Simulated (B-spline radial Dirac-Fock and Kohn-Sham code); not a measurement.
# Magnetic form factor of the 4f shell of Po³⁵⁺

System: polonium as Po³⁵⁺, configuration [Kr] 4d10 4f3.

Method: Dirac-Fock densities. Computed with a B-spline atomic structure program. ⟨j_K⟩ is the integral of the 4f radial density with the spherical Bessel function j_K(4πsr), s = sin θ/λ.

Hund's rules give S = 3/2, L = 6, J = 9/2 for 4f3, so g = 0.727, and the dipole approximation is F = ⟨j0⟩ + C₂⟨j2⟩ with C₂ = (2 − g)/g = 1.750.

| s (Å⁻¹) | ⟨j0⟩ | ⟨j2⟩ | ⟨j4⟩ | ⟨j6⟩ | F (dipole) |
| --- | --- | --- | --- | --- | --- |
| 0 | 1.0000 | 0.0000 | 0.0000 | 0.0000 | 1.0000 |
| 0.05 | 0.9974 | 0.0011 | 0.0000 | 0.0000 | 0.9992 |
| 0.1 | 0.9895 | 0.0042 | 0.0000 | 0.0000 | 0.9968 |
| 0.15 | 0.9766 | 0.0093 | 0.0000 | 0.0000 | 0.9929 |
| 0.2 | 0.9587 | 0.0164 | 0.0001 | 0.0000 | 0.9874 |
| 0.25 | 0.9362 | 0.0252 | 0.0003 | 0.0000 | 0.9802 |
| 0.3 | 0.9093 | 0.0356 | 0.0005 | 0.0000 | 0.9716 |
| 0.35 | 0.8786 | 0.0473 | 0.0009 | 0.0000 | 0.9613 |
| 0.4 | 0.8443 | 0.0601 | 0.0016 | 0.0000 | 0.9495 |
| 0.45 | 0.8070 | 0.0738 | 0.0024 | 0.0001 | 0.9362 |
| 0.5 | 0.7671 | 0.0881 | 0.0036 | 0.0001 | 0.9214 |
| 0.6 | 0.6818 | 0.1175 | 0.0069 | 0.0003 | 0.8874 |
| 0.7 | 0.5924 | 0.1461 | 0.0118 | 0.0006 | 0.8480 |
| 0.8 | 0.5026 | 0.1722 | 0.0183 | 0.0012 | 0.8039 |
| 0.9 | 0.4156 | 0.1943 | 0.0263 | 0.0022 | 0.7557 |
| 1 | 0.3342 | 0.2115 | 0.0357 | 0.0037 | 0.7043 |
| 1.1 | 0.2603 | 0.2232 | 0.0461 | 0.0058 | 0.6509 |
| 1.2 | 0.1949 | 0.2293 | 0.0570 | 0.0085 | 0.5963 |
| 1.4 | 0.0918 | 0.2263 | 0.0786 | 0.0158 | 0.4879 |
| 1.6 | 0.0235 | 0.2073 | 0.0971 | 0.0254 | 0.3863 |

Radial moments of the shell: ⟨r²⟩ = 0.1430, ⟨r⁴⟩ = 0.03284, ⟨r⁶⟩ = 0.01110 in powers of bohr.
